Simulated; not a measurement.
All-electron atom: Bk22+ in [Xe] 4f14 5d7. Method: non-relativistic Kohn-Sham, LDA (Slater exchange, Perdew-Wang correlation), spin-unpolarised, spherical densities, point nucleus; relativity is left out, which matters for an element this heavy; computed with a radial shooting solver on a logarithmic mesh with Libxc functionals.

Unscreened Slater integrals over Kohn-Sham orbitals (eV). Empty in this configuration: 6s.

F0(5d,5d): 34.067
F2(5d,5d): 18.170
F4(5d,5d): 12.559
F0(5d,5p): 34.930
F2(5d,5p): 18.694
G1(5d,5p): 23.739
G3(5d,5p): 15.185
F0(5d,5s): 35.323
G2(5d,5s): 18.530
F0(5d,4f): 42.711
F2(5d,4f): 12.412
F4(5d,4f): 6.1986
G1(5d,4f): 3.4729
G3(5d,4f): 3.7406
G5(5d,4f): 3.1716
F0(5d,6s): 24.783
G2(5d,6s): 2.9531
F0(5p,5p): 35.892
F2(5p,5p): 19.424
F0(5p,5s): 36.327
G1(5p,5s): 25.247
F0(5p,4f): 44.431
F2(5p,4f): 13.556
G2(5p,4f): 3.7935
G4(5p,4f): 3.6251
F0(5p,6s): 25.067
G1(5p,6s): 2.4176
F0(5s,5s): 36.786
F0(5s,4f): 45.275
G3(5s,4f): 3.8817
F0(5s,6s): 25.194
G0(5s,6s): 1.7194
F0(4f,4f): 78.713
F2(4f,4f): 41.179
F4(4f,4f): 26.735
F6(4f,4f): 19.514
F0(4f,6s): 28.045
G3(4f,6s): 1.1925
F0(6s,6s): 21.221

Derived for the open shells (J is the average intra-shell exchange parameter used in DFT+U). 5d: Racah B = F2/49 - 5 F4/441 = 0.2284 eV, C = 35 F4/441 = 0.9967 eV, C/B = 4.36, F4/F2 = 0.691, J = (F2 + F4)/14 = 2.195 eV.

Timing: the run behind this needed 0.13 s (wall time) on one thread (processor not recorded).
